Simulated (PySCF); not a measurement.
C6H5, charge -1, singlet, geometry from GFN2-xTB.

The PySCF input:
```python
from pyscf import gto, scf, dft, solvent

mol = gto.M(
    atom='''
C     0.00690819    1.54777118    0.00199343
C     1.16925305    0.73610076    0.00939670
C     1.18786957   -0.64949523    0.00779185
C    -0.00604381   -1.35410703   -0.00174400
C    -1.19361984   -0.63884368   -0.00945115
C    -1.16263559    0.74653047   -0.00748717
H     2.14558513    1.24182245    0.01710623
H     2.13385969   -1.20186044    0.01395299
H    -0.01091701   -2.44594132   -0.00315022
H    -2.14450285   -1.18272485   -0.01702418
H    -2.13441439    1.26096536   -0.01388279
''',
    basis='6-31g',
    charge=-1,
    verbose=4,
)

mf = dft.RKS(mol)
mf.xc = 'b3lyp'
mf = mf.PCM()
mf.with_solvent.method = 'IEF-PCM'
mf.with_solvent.eps = 8.93
mf.with_solvent.r_probe = 0.5
mf.kernel()
```

Q: What does this run give for the HOMO-LUMO gap, total energy, Mulliken (on the basis functions themselves) charges in atom order, HOMO energy, nuclear repulsion energy, number of basis functions?

A: 
| Property | Result |
|---|---|
| HOMO-LUMO gap | 4.09 eV |
| total energy | -231.5855 Eh |
| Mulliken (on the basis functions themselves) charges in atom order | C1 -0.15, C2 -0.32, C3 -0.11, C4 -0.18, C5 -0.11, C6 -0.32, H7 0.01, H8 0.05, H9 0.06, H10 0.05, H11 0.01 |
| HOMO energy | -1.90 eV |
| nuclear repulsion energy | 193.9735 Eh |
| number of basis functions | 64 |
